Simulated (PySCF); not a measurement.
Br₂Zn, charge +1, doublet (typed; the unrestricted solution is spin-contaminated), geometry from GFN2-xTB (such geometries of metal compounds can be far from the true shape) (a state made from the parent by changing its charge; the spin is typed, not shown lowest).

Here is a job for PySCF.
```python
from pyscf import gto, scf, dft

mol = gto.M(
    atom='''
Zn    0.000000    0.000000    0.000000
Br   -0.000000   -0.000000   -2.376887
Br    0.000000    0.000000    2.376887
''',
    basis='sto-3g',
    charge=1,
    spin=1,
    verbose=4,
)

mf = dft.UKS(mol)
mf.xc = 'camb3lyp'
mf = mf.density_fit(auxbasis='def2-universal-jkfit')
mf.kernel()
```

Q: What does this run give for the Mulliken (on the basis functions themselves) charges in atom order, total energy, <S^2>, number of basis functions, nuclear repulsion energy, HOMO energy?

A: 
The Mulliken (on the basis functions themselves) charges in atom order is Zn1 0.74, Br2 0.13, Br3 0.13, the total energy is -6850.719155 Ha and the <S^2> is 1.054. The number of basis functions is 54. The nuclear repulsion energy is 603.8963 Eh and the HOMO energy is -12.11 eV.

These values belong to the state on which the SCF converged, which isn't shown to be the lowest.
